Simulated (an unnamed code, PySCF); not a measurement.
This triplet is an excited state, 1.53 eV above the relaxed singlet at the level frozen-core CCSD(T)/cc-pVTZ // B3LYP-D3(BJ)/def2-TZVP (unnamed code).

B3LYP has the VWN-RPA correlation part, as in Gaussian. 

Cartesian coordinates (Å):
```xyz
7

C      2.9716     0.4231     0.1308
N      1.9264    -0.1166     0.2247
Si     0.4514    -0.9922     0.3887
C     -1.1132     0.0272     0.0677
H     -1.1620     0.8478     0.7845
H     -1.9900    -0.6080     0.1855
H     -1.0843     0.4187    -0.9500
```
Charge 0, spin multiplicity 3.

### Question
What highest occupied spin orbital, total energy and dipole moment does B3LYP-D3(BJ)/def2-TZVP (PySCF) give?

### Answer

```json
{
 "highest_occupied_spin_orbital": "-5.15 eV",
 "total_energy": "-422.2429 Ha",
 "dipole_moment": "4.00 D"
}
```
